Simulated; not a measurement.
Trial structure: C2H9NSi (intended: SMILES C[C@H](N)[SiH3]), every atom displaced at random, sigma 0.10 A.

```xyz
13

C     -0.9382    -1.0951    -0.2065
C     -0.0946     0.1042     0.6023
N     -0.8046     1.2877     0.3093
Si     1.3323     0.2245    -0.7028
H     -1.3651    -0.9287    -1.1341
H     -1.9888    -0.9743     0.5157
H     -0.4167    -1.9808    -0.0041
H      0.2781    -0.1768     1.5854
H     -0.2665     1.9402     0.6158
H     -1.7144     1.3077     0.9880
H      1.4030     0.3163    -2.0954
H      2.3323     1.2358     0.0705
H      2.2431    -1.2607    -0.5441
```
Charge 0, spin multiplicity 1.

Task: What does the optimisation end at, by PBE-D3(BJ)/def2-TZVP, restricted?

Result: After 10 energy evaluations the energy has fallen by 291.1 kJ/mol and the intended bonds are there. Against the start: Newly counted as bonds: Si4–H13 (1.75 → 1.50 Å). The end point (C1): minimum.

Final geometry:
```xyz
13

C     -1.0219    -1.0585    -0.1013
C     -0.0919     0.0257     0.4444
N     -0.7641     1.3347     0.3567
Si     1.5091     0.1248    -0.5795
H     -1.3085    -0.8394    -1.1403
H     -1.9472    -1.1147     0.4970
H     -0.5475    -2.0499    -0.0691
H      0.1903    -0.2565     1.4823
H     -0.1986     2.0640     0.7956
H     -1.6553     1.3075     0.8613
H      1.1875     0.2593    -2.0333
H      2.3150     1.3118    -0.1458
H      2.3329    -1.1089    -0.3681
```

Another start of this set ends 175.9 kJ/mol lower at this level (C[SiH](C)N; Cs). Bonds are judged by distance (1.2 times the sum of covalent radii, 1.32 for bridging hydrogen, 1.5 where pieces are held stiffly; atoms across a flat four-ring of two O, N, S or halogen bridges, and doubly bridged s-block atoms, are not joined).
